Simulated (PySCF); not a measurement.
BH2F, SMILES BF.

Geometry: PBE0-D3(BJ)/def2-TZVPD.

Method: PBE0/def2-TZVPD (PySCF).

Symmetry labels are those of the subgroup C2v that the program uses (full group C2v).

Question: List the energies of all occupied orbitals, including the F 1s and B 1s cores, and of the four lowest virtual orbitals, with their symmetry (molecule in the yz plane). Virtual levels above zero are unbound and depend on the basis. (The exact figures need the calculation; the answer reports its results.)

Answer: 
```csv
orbital,symmetry,energy (eV)
HOMO−7,A1,-674.59
HOMO−6,A1,-186.26
HOMO−5,A1,-34.23
HOMO−4,A1,-16.04
HOMO−3,B2,-13.68
HOMO−2,B1,-13.23
HOMO−1,A1,-12.71
HOMO,B2,-9.35
LUMO,B1,-1.22
LUMO+1,A1,0.48
LUMO+2,A1,1.35
LUMO+3,B2,2.18
```
